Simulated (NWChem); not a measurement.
```tsv
	SMILES	formula	geometry optimised at
A	C1OC(O1)=C=C	C4H4O2	B3LYP/6-31G* (spherical d)
B	FC(F)=C[SiH3]	C2H4F2Si	B3LYP/6-31G* (spherical d)
C	[SiH3]/C(=C\F)F	C2H4F2Si	B3LYP/6-31G* (spherical d)
D	C=C1OC=CO1	C4H4O2	B3LYP/6-31G* (spherical d)
```

Question: Rank by solvation free energy in water, lowest first, as NWChem gives it at B3LYP/6-31G* with SMD on gas-phase geometries. Flexible species stand in one conformer each, which need not be the lowest.

Answer: A (-2.7 kcal/mol), D (-1.0 kcal/mol), C (2.8 kcal/mol), B (3.6 kcal/mol)
